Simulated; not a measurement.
The numbers below are computed, except where a source is named.
All-electron atom: Cm VI in [Xe] 4f14 5d10 5f6 6s1 6p6 (not the ground configuration).

Code: a radial shooting solver on a logarithmic mesh with Libxc functionals. Model: scalar-relativistic Kohn-Sham, PBEsol, spin-polarised, spherical densities, finite nucleus; open shells are filled with parallel spins first (spin-orbit coupling, left out, can overturn this in heavy ions); Fermi nuclear charge, rms radius 5.8153 fm.

Energy parts (eV):
total: -848602.11
kinetic: 1015321.28
electron-nucleus: -2158717.55
Hartree: 308417.66
exchange-correlation: -13623.50

Orbitals (lengths in bohr, moments of r in powers of bohr):
orbital  occ.  eigenvalue (eV)   <1/r>      <r^2>      <r>
1s up       1        -128720.1   132.5  0.0002318  0.01281
1s down     1        -128720.0   132.5  0.0002318  0.01281
2s up       1        -24520.65   31.28   0.003443  0.05373
2s down     1        -24520.56   31.28   0.003443  0.05373
2p up       3        -20081.34   25.51   0.003149  0.05065
2p down     3        -20081.26   25.51   0.003149  0.05065
3s up       1        -6322.684   11.49    0.02206   0.1387
3s down     1        -6321.833   11.49    0.02206   0.1387
3p up       3        -5102.362   9.877    0.02405   0.1439
3p down     3        -5101.473   9.878    0.02405   0.1439
3d up       5        -4108.576   9.117    0.02010   0.1312
3d down     5        -4107.862   9.118    0.02010   0.1312
4s up       1        -1696.375   5.029     0.1008   0.2990
4s down     1        -1695.760   5.028     0.1008   0.2990
4p up       3        -1298.168   4.376     0.1190   0.3238
4p down     3        -1297.614   4.375     0.1190   0.3238
4d up       5        -920.3948   3.952     0.1291   0.3352
4d down     5        -919.7811   3.952     0.1291   0.3351
4f up       7        -528.8411   3.613     0.1250   0.3275
4f down     7        -527.9561   3.614     0.1249   0.3274
5s up       1        -432.3559   2.302     0.4207   0.6136
5s down     1        -429.6405   2.309     0.4185   0.6120
5p up       3        -306.5207   1.974     0.5375   0.6923
5p down     3        -303.0532   1.983     0.5338   0.6898
5d up       5        -180.0323   1.655     0.7287   0.8019
5d down     5        -175.8100   1.665     0.7231   0.7985
5f up       6         -63.7608   1.171      1.444    1.109
5f down     0         -59.1932   1.163      1.495    1.124
6s up       1        -111.8791   1.020      1.883    1.301
6s down     0        -107.3934   1.008      1.924    1.315
6p up       3         -78.8750  0.8367      2.682    1.552
6p down     3         -75.4604  0.8174      2.783    1.581

The highest occupied level is 5f up at -63.761 eV. The configuration is held as typed, so some empty levels lie below it. Summed over all electrons, <r^2> = 42.62 bohr^2, which gives a Langevin (diamagnetic) susceptibility term of -33.8 x 10^-6 cm^3/mol. The electron density at the nucleus is 9.635e+06 e/bohr^3 (large components only). The density falls to 0.001 e/bohr^3 at r = 3.17 bohr. The spin density at the nucleus is 2330 e/bohr^3 (1s 7, 2s -2, 3s -21, 4s 19, 5s -82, 6s 2409). Spin moment in Bohr magnetons: 7.

Cost: the calculation behind this took 0.34 s on one thread (processor not recorded).
